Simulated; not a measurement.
Consider the substitution at a C–N bond: `C=N/C(O)=N\C` + `C=N[SiH2]N` → `C=N[SiH2]NC` + `C=NC(=N)O`.

Program: an electronic-structure code. Geometries: PBE0-D4/def2-TZVP. ΔE: electronic, gas phase. CCSD(T)/CBS adds triple-zeta CCSD(T) − MP2 to the extrapolated MP2 energy (def2 sets, frozen cores). Functionals use def2-TZVPP. B3LYP here is the variant with VWN-RPA as its local correlation; programs differ in this. One conformer a species, not always the lowest.

```csv
level,ΔE (kcal/mol),difference from CCSD(T)/CBS
PBE-D4,3.0,0.5
r2SCAN-D4,2.9,0.4
PBE0-D4,2.6,0.1
B3LYP-D4,2.5,0.0
ωB97X-V,2.0,-0.5
ωB97M-V,2.1,-0.4
B2PLYP,2.7,0.2
PBE,3.1,0.6
r2SCAN,3.0,0.5
PBE0,2.7,0.2
B3LYP,2.7,0.2
HF/def2-TZVPP,1.2,-1.3
MP2/def2-TZVPP,2.9,0.4
SCS-MP2/def2-TZVPP,2.4,-0.1
CCSD/def2-TZVPP,1.9,-0.6
CCSD(T)/def2-TZVPP,2.2,-0.3
HF/def2-QZVPP,1.2,-1.3
MP2/def2-QZVPP,3.1,0.6
SCS-MP2/def2-QZVPP,2.6,0.1
HF/CBS(def2),1.2,-1.3
MP2/CBS(def2),3.2,0.7
CCSD/CBS(def2),2.2,-0.3
CCSD(T)/CBS,2.5,0
```

Largest T1 diagnostic among the species: 0.015.

In def2-TZVPP, CCSD(T) changes the Hartree–Fock value by +1.0 kcal/mol (the triples alone add +0.3 kcal/mol) and MP2 changes it by +1.7 kcal/mol.

CCSD(T)/CBS has its own doubt, a few kJ/mol and more with outer-core shells, so smaller differences from it don't rank the levels.

Wall times of runs on species here (9 to 13 atoms): PBE-D4/def2-TZVPP single point (4 runs), 2.4 to 3.3 s each; r2SCAN-D4/def2-TZVPP single point (4 runs), 3.6 to 6 s each; MP2/def2-QZVPP single point (4 runs), 19 to 32 s each; CCSD(T)/def2-TZVPP single point (4 runs), 62 s to 4.3 min each. They ran on 2 to 4 threads of various Arm Neoverse and Intel Xeon processors. The hosts were shared, and the program was a development build.
